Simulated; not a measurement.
Reactions of CH4AlI (`[CH3][AlH][I]`).

Isolated molecules relaxed with PBE0-D4/def2-TZVP; ΔE leaves out vibrations. CCSD(T)/CBS adds triple-zeta CCSD(T) − MP2 to the extrapolated MP2 energy (def2 sets, frozen cores). This one scheme is used for every species. Functionals use def2-TZVPP. def2 core potentials past Kr. For I outer-core shells are correlated without core-valence functions, which leaves a few kJ/mol of doubt a bond. Each species was taken in one conformer, which may not be the lowest. Close contacts that the SMILES don't draw, and that count in the energies: B···I 2.58 Å in `CC1(I)BC1`.

```csv
reaction,PBE-D4 (kcal/mol),r2SCAN-D4 (kcal/mol),CCSD(T)/CBS(def2) (kcal/mol)
`[CH3][AlH][I]` + `C#CO` → `C#C[O][AlH][CH3]` + HI,0.7,-0.4,0.6
`[CH3][AlH][I]` + `CC(F)(F)Cl` → `[CH3][Al]([F])[I]` + `CC(F)Cl`,-51.8,-53.1,-56.5
`[CH3][AlH][I]` + H₂ → `[AlH2][I]` + CH₄,-3.8,-3.9,-4.4
`[CH3][AlH][I]` + `CC` → `C[CH2][AlH][I]` + CH₄,1.3,1.8,1.5
`[CH3][AlH][I]` + `CCO` → `CC[O][AlH][I]` + CH₄,-32.6,-35.0,-34.7
`[CH3][AlH][I]` + `N[SiH2]CF` → `F[CH2][AlH][I]` + `C[SiH2]N`,2.5,2.9,2.7
`[CH3][AlH][I]` + `BC=C` → `B[C](=C)[AlH][CH3]` + HI,37.4,39.0,38.9
`[CH3][AlH][I]` + `O=C=C(O)Cl` → `[CH3][Al]([Cl])[I]` + `O=C=CO`,-52.9,-56.6,-58.5
`[CH3][AlH][I]` + `IC1BC1` → `CC1(I)BC1` + `[AlH2][I]`,7.6,9.1,8.4
`[CH3][AlH][I]` + `CCOC(=O)OC` → `C[CH2][AlH][I]` + `COC(=O)OC`,6.4,7.2,6.6
```

Largest T1 diagnostic: 0.016, for `O=C=CO`.

Wall-clock times of runs on species here (2 to 15 atoms): PBE-D4/def2-TZVPP single point (26 runs), 0.1 to 3.6 s each on 2 to 4 threads, plus one NVIDIA H100 GPU for one of the runs; PBE0-D4/def2-TZVP vibrational analysis (21 runs), 0.15 s to 3.7 min each on 2 to 4 threads. They ran on various AMD EPYC, Arm Neoverse and Intel Xeon processors (where recorded). Some hosts and some GPUs were shared, so the times are rough. The program was a development build.
